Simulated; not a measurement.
Consider the formal exchange of groups at a B–Si bond: `B[SiH](F)F` + `CC(=S)CF` → `BCC(C)=S` + `F[SiH](F)F`.

Calculated with an electronic-structure code (gas phase, PBE0-D4/def2-TZVP geometries, no zero-point term in ΔE). CBS: MP2 limit from def2 TZ/QZ plus the TZ coupled-cluster correction, frozen cores. Functionals use def2-TZVPP. B3LYP here is the variant with VWN-RPA as its local correlation; programs differ in this. One conformer a species, not always the lowest.

```
             level  ΔE (eV)  difference from CCSD(T)/CBS
            PBE-D4    -2.78                         0.25
         r2SCAN-D4    -2.97                         0.06
           PBE0-D4    -2.86                         0.17
          B3LYP-D4    -2.89                         0.14
           ωB97X-V    -2.85                         0.18
           ωB97M-V    -2.97                         0.06
            B2PLYP    -2.97                         0.06
               PBE    -2.75                         0.28
            r2SCAN    -2.96                         0.07
              PBE0    -2.84                         0.19
             B3LYP    -2.85                         0.18
     HF/def2-TZVPP    -2.95                         0.08
    MP2/def2-TZVPP    -3.17                        -0.14
SCS-MP2/def2-TZVPP    -3.06                        -0.03
   CCSD/def2-TZVPP    -2.99                         0.04
CCSD(T)/def2-TZVPP    -2.99                         0.04
     HF/def2-QZVPP    -2.99                         0.04
    MP2/def2-QZVPP    -3.21                        -0.18
SCS-MP2/def2-QZVPP    -3.10                        -0.07
      HF/CBS(def2)    -2.99                         0.04
     MP2/CBS(def2)    -3.21                        -0.18
    CCSD/CBS(def2)    -3.03                         0.00
       CCSD(T)/CBS    -3.03                            0
```

Largest T1 diagnostic among the species: 0.015.

In def2-TZVPP, CCSD(T) changes the Hartree–Fock value by −0.04 eV (the triples alone add −0.00 eV) and MP2 changes it by −0.23 eV. From PBE to PBE0 (25 % exact exchange), in def2-TZVPP and without D4, ΔE moves by −0.09 eV. The D4 term adds −0.04 eV with B3LYP and −0.02 eV with PBE0; it sums over pairs of atoms, weighted by their polarisabilities, and B3LYP, whose exchange is more repulsive, gets the larger term.

CCSD(T)/CBS has its own doubt, a few kJ/mol and more with outer-core shells, so smaller differences from it don't rank the levels.

Wall-clock times of runs on species here (5 to 12 atoms): PBE-D4/def2-TZVPP single point (4 runs), 1.4 to 3.1 s each; B3LYP-D4/def2-TZVPP single point (4 runs), 2 to 6 s each; wB97X-V/def2-TZVPP single point (4 runs), 3.7 to 9.5 s each; wB97M-V/def2-TZVPP single point (4 runs), 6 to 14 s each; PBE0-D4/def2-TZVP relaxation (4 runs), 9.5 to 52 s each; CCSD(T)/def2-TZVPP single point (4 runs), 25 s to 3.1 min each. They ran on 2 to 4 threads of Arm Neoverse V1 or Arm Neoverse V2 (where recorded). Some hosts were shared, and the program was a development build.
